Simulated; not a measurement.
Problem. All-electron atom: No+ in [Rn] 5f14 7p1 (not the ground configuration). Calculated with a radial shooting solver on a logarithmic mesh with Libxc functionals: scalar-relativistic Kohn-Sham, r2SCAN, spin-polarised, spherical densities, finite nucleus; open shells are filled with parallel spins first (spin-orbit coupling, left out, can overturn this in heavy ions); meta-GGA in the generalised Kohn-Sham scheme; Fermi nuclear charge, rms radius 5.9 fm (estimated from 0.836 A^(1/3) + 0.57 fm). Some entries of the table are withheld. Estimate them.

orbital  occ.  eigenvalue (eV)  <1/r> (bohr^-1)  <r^2> (bohr^2)
1s up       1        -150104.1            149.8       0.0001927
1s down     1        -150104.1            149.8       0.0001927
2s up       1        -29291.71            35.42        0.002837
2s down     1        -29291.71            35.42        0.002837
2p up       3        -23315.58            27.63        0.002707
2p down     3        -23315.58            27.63        0.002707
3s down     1        -7651.325            12.90         0.01822
3s up       1        -7651.324            12.90         0.01822
3p down     3        -6025.917            10.76         0.02051
3p up       3        -6025.917            10.76         0.02051
3d up       5        -4833.131            9.830         0.01728
3d down     5        -4833.131            9.830         0.01728
4s up       1        -2073.660            5.650         0.08232
4s down     1        -2073.657            5.650         0.08232
4p up       3        -1543.877            4.821         0.09915
4p down     3        -1543.874            4.821         0.09915
4d up       5        -1086.954            4.341          0.1072
4d down     5        -1086.950            4.341          0.1072
4f up       7        -631.5680            3.995          0.1006
4f down     7        -631.5652            3.995          0.1006
5s up       1        -486.1656            2.611          0.3350
5s down     1        -486.1589            2.611          0.3350
5p up       3        -316.4832            2.209          0.4346
5p down     3        -316.4817            2.209          0.4346
5d up       5        -158.3482            1.861          0.5836
5d down     5        -158.3458            1.861          0.5835
6s up       1         -74.0541            1.100           1.640
6s down     1         -74.0244            1.100           1.641
6p up       3         -35.4046           0.8329           2.710
6p down     3         -35.3889           0.8331           2.704
5f up       7         -14.8410            1.286             (1)
5f down     7         -14.8151            1.287             (2)
7p up       1          -6.3564           0.2518           25.60

Solution. 
(1) 5f up <r^2> (bohr^2): 1.361
(2) 5f down <r^2> (bohr^2): 1.352

Cost: the run behind this needed 0.44 s (wall time) on one thread (processor not recorded).
